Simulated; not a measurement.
Neutral neptunium, configuration [Rn] 5f2.5 6d1 7s2 7p1.5 (fractional occupations, a model configuration). All-electron calculation, scalar-relativistic Kohn-Sham, BLYP, spin-unpolarised, spherical densities, point nucleus. Program: a radial shooting solver on a logarithmic mesh with Libxc functionals.

Unscreened Slater integrals over Kohn-Sham orbitals (eV).

integral,value
"F0(7p,7p)",4.8701
"F2(7p,7p)",2.6255
"F0(7p,6d)",5.9148
"F2(7p,6d)",2.1580
"G1(7p,6d)",1.2622
"G3(7p,6d)",0.94008
"F0(7p,7s)",5.5844
"G1(7p,7s)",2.9937
"F0(7p,5f)",6.3247
"F2(7p,5f)",1.0270
"G2(7p,5f)",0.24662
"G4(7p,5f)",0.22321
"F0(6d,6d)",9.3768
"F2(6d,6d)",4.9358
"F4(6d,6d)",3.2811
"F0(6d,7s)",7.7612
"G2(6d,7s)",2.7918
"F0(6d,5f)",11.568
"F2(6d,5f)",3.9403
"F4(6d,5f)",2.1271
"G1(6d,5f)",2.2608
"G3(6d,5f)",1.7182
"G5(6d,5f)",1.3027
"F0(7s,7s)",6.9330
"F0(7s,5f)",8.7396
"G3(7s,5f)",0.54820
"F0(5f,5f)",19.279
"F2(5f,5f)",9.6139
"F4(5f,5f)",6.2713
"F6(5f,5f)",4.5995

Derived for the open shells (J is the average intra-shell exchange parameter used in DFT+U). 5f: F4/F2 = 0.652, F6/F2 = 0.478, J = (286 F2 + 195 F4 + 250 F6)/6435 = 0.7960 eV. 6d: Racah B = F2/49 - 5 F4/441 = 0.06353 eV, C = 35 F4/441 = 0.2604 eV, C/B = 4.10, F4/F2 = 0.665, J = (F2 + F4)/14 = 0.5869 eV. 7p: J = F2/5 = 0.5251 eV.

Timing: the run behind this took 0.15 s on one thread (processor not recorded).
